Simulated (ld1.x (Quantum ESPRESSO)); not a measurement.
## Building the TM potential for Ac (PBE, scalar-relativistic).

Ac, norm-conserving Troullier–Martins (Kleinman–Bylander form), made with ld1.x (Quantum ESPRESSO) 7.5 (PBE, scalar-relativistic). Core [Xe] 4f14 5d10 6s2, reference 5f0 6p6 6d1 7s1.5 7p0.5. Waves: 7s (bound): rc 3.95 bohr; 6p (bound): rc 3.45 bohr; 5f (bound, empty): rc 1.55 bohr; 6d (bound): rc 3.05 bohr. Local part: the d channel. Core correction: Bessel-smoothed model core, default radius (core density twice the valence density).

Occupied shells without a wave of their own: 7p. They enter only through the test configuration that unscreens the potential, and ld1.x also counts them in the model core charge.

All-electron outer shells of the reference configuration (PBE, scalar-relativistic, ld1.x):

```csv
shell,level (eV),outermost node (bohr),outermost maximum (bohr)
5d,-80.80,0.45,0.86
6s,-41.26,0.84,1.45
6p,-20.78,0.95,1.75
7s,-4.34,1.90,3.71
6d,-2.74,1.17,2.62
7p,-1.49,2.39,5.20
5f,-0.58,0.47,1.27
```

**Question.** Estimate the cutoffs (Ry, on a coarse ladder) from which the occupation-weighted sum of valence levels, in a spherical-Bessel basis at the reference potential, stays within 10 and 1 mRy of its value at 400 Ry.

**Answer.** 10 Ry and 15 Ry. The cutoffs count occupied waves only; the empty 5f level needs 80 Ry at the loose tolerance.

**Question.** Does the potential have ghost states?

**Answer.** Ghost state, extra bound levels that the all-electron valence spectrum of the same l lacks: s at -6.4 eV. A true bound ghost makes a file unfit for plane-wave use.

**Question.** Which valence shell sets the plane-wave cutoff?

**Answer.** 6p: its level needs 10 Ry to come within 1 mRy, against 8 Ry for 7s.

Its largest configuration-test error is -336 meV (5f0 6p6 6d0 7s0 7p0). 3 of 7 tests not solved or not reliable. Not counted: 5f0 6p6 6d1 7s1 7p0 (solver errors, printed error -9.3 eV); 5f1 6p6 6d0 7s1 7p0 (solver errors, printed error -2.9 eV); 5f1 6p6 6d0 7s2 7p0 (all-electron atom not converged, printed error +591 eV).

ld1.x takes every shell without a wave as core, so the model core holds the 7p electrons as well and exchange and correlation see them twice. This cancels in the reference configuration, but the file is broken for other ones, and its errors say nothing about a proper core correction.

Time and hardware: the run behind this took 6 s of wall time on one thread (processor not recorded).
